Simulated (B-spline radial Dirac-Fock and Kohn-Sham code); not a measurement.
Electron momentum distribution of U⁴⁰⁺: Compton profiles

System: the U⁴⁰⁺ ion in the configuration [Kr] 4d10 4f6.

Method: the impulse approximation on Dirac-Fock orbitals of the configuration average with a finite nucleus. Computed with an atomic code on a B-spline grid. pz is in atomic units of momentum; subshell profiles are per electron, for a selection of subshells; open shells are spread over both j values by their weights.

```
 pz   J total   J 3d5/2   J 4p3/2   J 4f7/2
  0     2.176    0.0249    0.0736    0.0416
0.6     2.171    0.0249    0.0736    0.0416
0.8     2.166    0.0249    0.0736    0.0416
  1     2.160    0.0249    0.0735    0.0416
1.2     2.153    0.0249    0.0734    0.0416
1.4     2.144    0.0249    0.0732    0.0416
1.6     2.134    0.0249    0.0730    0.0416
1.8     2.123    0.0249    0.0726    0.0416
  2     2.110    0.0249    0.0721    0.0416
2.5     2.071    0.0249    0.0702    0.0416
  3     2.023    0.0249    0.0671    0.0416
  4     1.899    0.0249    0.0577    0.0415
  5     1.741    0.0249    0.0451    0.0409
  7     1.374    0.0246    0.0209    0.0374
 10    0.9000    0.0231   0.00697    0.0259
 15    0.4904    0.0174   0.00551   0.00890
 20    0.2962    0.0107   0.00209   0.00247
 30    0.1232   0.00286  0.000441  0.000197
 40   0.05946  0.000694  0.000382  2.09e-05
 60   0.01955  5.24e-05  0.000114    < 1e-6
100  0.004623  1.02e-06  8.30e-06    < 1e-6
```

J(0) = 2.176. The 4d5/2 subshell gives the largest part, 15 %.

Mean momentum ⟨p⟩ by subshell (a.u.): 1s1/2 111, 2s1/2 39.6, 2p1/2 51.3, 2p3/2 41.3, 3s1/2 19.7, 3p1/2 23.5, 3p3/2 20.5, 3d3/2 24.6, 3d5/2 23.7, 4s1/2 11.1, 4p1/2 12.5, 4p3/2 11.4, 4d3/2 12.9, 4d5/2 12.5, 4f5/2 14.0, 4f7/2 13.8.
